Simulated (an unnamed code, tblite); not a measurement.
Spin states of MoCp2(NMe) (C₁₁H₁₃MoN), formally d², each relaxed with PBE-D4/def2-SVP in the unnamed code. Electronic energies in the gas phase.

In the def2 sets Mo takes a core potential; there is no spin–orbit coupling. The xTB rows come from tblite.

Singlet geometry:

```
atom   x (Å)   y (Å)   z (Å)
 Mo1  -0.125   0.008   0.081
  C2   1.718   0.926  -1.333
  C3   0.690   1.895  -1.053
  C4  -0.503   1.424  -1.700
  C5  -0.249   0.129  -2.263
  C6   1.151  -0.140  -2.062
  H7   2.756   0.988  -0.988
  H8   0.835   2.868  -0.571
  H9  -1.469   1.942  -1.707
 H10  -0.943  -0.477  -2.856
 H11   1.673  -1.050  -2.379
 C12   1.491  -1.973   0.414
 C13   0.137  -2.194   0.867
 C14  -0.082  -1.287   1.960
 C15   1.054  -0.415   2.072
 C16   2.042  -0.904   1.138
 H17   1.977  -2.510  -0.409
 H18  -0.518  -3.017   0.558
 H19  -0.992  -1.229   2.566
 H20   1.219   0.350   2.840
 H21   3.033  -0.463   0.979
 N22  -1.721   0.508   0.569
 C23  -3.012   1.039   0.776
 H24  -3.318   1.720  -0.059
 H25  -3.781   0.233   0.842
 H26  -3.064   1.630   1.719
```

Triplet geometry (Cs within 0.1 Å):

```xyz
26

Mo    0.584    0.224   -0.021
C    -1.266   -0.581    1.125
C    -1.719   -1.826    0.546
C    -2.415   -1.548   -0.649
C    -2.410   -0.153   -0.861
C    -1.705    0.484    0.231
H    -1.059   -0.457    2.199
H    -1.526   -2.822    0.969
H    -2.854   -2.296   -1.323
H    -2.847    0.375   -1.720
H    -1.882    1.527    0.532
C     0.757    1.881    1.851
C     1.028    2.529    0.611
C     2.167    1.884    0.018
C     2.590    0.832    0.909
C     1.710    0.839    2.045
H    -0.081    2.113    2.522
H     0.465    3.366    0.180
H     2.655    2.170   -0.922
H     3.459    0.177    0.769
H     1.760    0.157    2.903
N     0.684   -0.868   -1.374
C     0.524   -1.803   -2.419
H    -0.518   -2.206   -2.373
H     0.669   -1.338   -3.421
H     1.229   -2.660   -2.326
```

Run but left out: HF/def2-SVP, MP2/def2-SVP (singlet: restricted singlet, unstable towards broken spin symmetry).

Only these spin states were relaxed. The triplet has other bonds than the singlet, so the gap mixes isomer and spin.

| level | triplet − singlet (kcal/mol) | lowest of these | remarks |
| --- | --- | --- | --- |
| GFN1-xTB | 24.6 | singlet | – |
| PBE0-D4/def2-SVP | 22.4 | singlet | restricted SCF unstable in HF (singlet) |

**Question.** Estimate the rows for GFN2-xTB, PBE-D4/def2-SVP.

**Answer.** 
```csv
level,triplet − singlet (kcal/mol),lowest of these,remarks
GFN2-xTB,25.7,singlet,–
PBE-D4/def2-SVP,23.0,singlet,restricted SCF unstable in HF (singlet)
```

The xTB methods have no spin-polarisation term.

**Question.** How do the metal–ligand distances follow the spin state?

**Answer.** 
```
  state  donor atoms  mean metal–ligand distance (Å)  range (Å)  Mulliken spin on the metal (PBE0)
singlet           11                           2.353  1.74–2.58                                  0
triplet            8                           2.292  1.74–2.51                               1.72
```

⟨S²⟩ at PBE0-D4/def2-TZVP: singlet 0.00 (pure 0.00).

Wall time of the runs with 26 atoms in the input: PBE-D4/def2-SVP single point in the unnamed code (2 runs), 4.8 to 9 s each on 6 threads; PBE0-D4/def2-SVP single point in the unnamed code (2 runs), 8.5 to 21 s each on 6 threads; PBE-D4/def2-SVP relaxation in the unnamed code (2 runs), 53 s to 3 min each on 6 threads. They ran on Arm Neoverse V2. The hosts were shared with other jobs. The unnamed code was a development build.
